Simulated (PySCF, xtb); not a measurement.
C2H7N2, SMILES [NH]CCN (connectivity only; charge and spin as stated), charge -1, multiplicity 1. The values are those of a single conformer.

Harmonic wavenumbers (cm⁻¹) from GFN2-xTB in xtb at its own minimum, in rising order: 128, 190, 268, 367, 497, 752, 802, 945, 1013, 1050, 1083, 1114, 1210, 1264, 1301, 1338, 1413, 1419, 1500, 1565, 1729, 2781, 2802, 2929, 3049, 3274, 3296.

Question: What does PySCF with PBE-D3(BJ)/def2-SVPD give at its own minimum? (Estimate from the structure and the level; the computed values follow.)

Answer: 144, 202, 282, 362, 474, 751, 815, 880, 982, 1015, 1096, 1122, 1147, 1223, 1260, 1277, 1287, 1353, 1423, 1542, 2307, 2801, 2869, 2967, 3288, 3308, 3453. Paired by order, the mean absolute difference is 69 cm⁻¹ and the zero-point energies are 55.9 and 56.7 kcal/mol.
